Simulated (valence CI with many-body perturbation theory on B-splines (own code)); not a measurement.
## No39+: calculated level list

Calculated by configuration interaction combined with many-body perturbation theory (CI+MBPT): three valence electrons over a frozen Dirac-Fock core [Kr] 4d10 4f14, a basis of 9 s, 9 p, 8 d, 6 f, 3 g, 1 h functions for each j, with the one-electron correlation potential Σ1 (screened to all orders), the two-electron term Σ2, the three-electron term Σ3, Breit, model QED; selected single and double excitations, second order for the rest, scaled by the run's own slope (own B-spline code, finite nucleus).

No measured spectrum was set against this ion. As an estimate, large intervals hold to a few tenths of a per cent, small ones and those within an open d or f shell to about a per cent. The list stops below the first excitations out of the core.

Levels 1 to 7 of 7, with energies above the lowest level, (5s^2 5p1/2) J=1/2. "Leading %" is the weight of the configuration and term that name the level; weights of strongly mixed levels are sums over their largest components and can fall short, so below about 35 % the name and the second component can differ from the true leading terms, or belong to a minority configuration. In the jj column 3d3/2^4 stands for four electrons in 3d with j = 3/2. Lifetimes count E1, E2, E3, M1 and M2 decay at the calculated energies, and are blank where another channel may lead or the interval is too uncertain; long ones can be off by a factor of two.

```csv
No.,Configuration,Term,J,E (eV),Leading %,Lifetime,g,Leading jj
1,5s2 5p,2P°,1/2,0.00,100,,0.660,5s^2 5p1/2 (100 %)
2,5s 5p2,4P,1/2,89.44,51,22.4 ps,2.095,5s 5p1/2^2 (99 %)
3,5s2 5p,2P°,3/2,144.67,100,24.8 ns,1.330,5s^2 5p3/2 (100 %)
4,5s 5p2,4P,3/2,223.75,89,57.6 ps,1.638,5s 5p1/2 5p3/2 (100 %)
5,5s 5p2,2D,5/2,230.28,62,50.8 ps,1.344,5s 5p1/2 5p3/2 (99 %)
6,5s 5p2,2D,3/2,238.45,60,957 fs,1.012,5s 5p1/2 5p3/2 (98 %)
7,5s 5p2,2P,1/2,239.16,69,620 fs,1.282,5s 5p1/2 5p3/2 (99 %)
```

The ionisation energy to 5s2 1S_0 of the next ion comes out as 1567.3 eV (NIST: 1550 ± 80 eV (theoretical)). All 7 levels together are meant to be complete up to 279.49 eV.

The calculation behind this took 97 s on one thread of Arm Neoverse V1. The host was shared, so the time is rough.
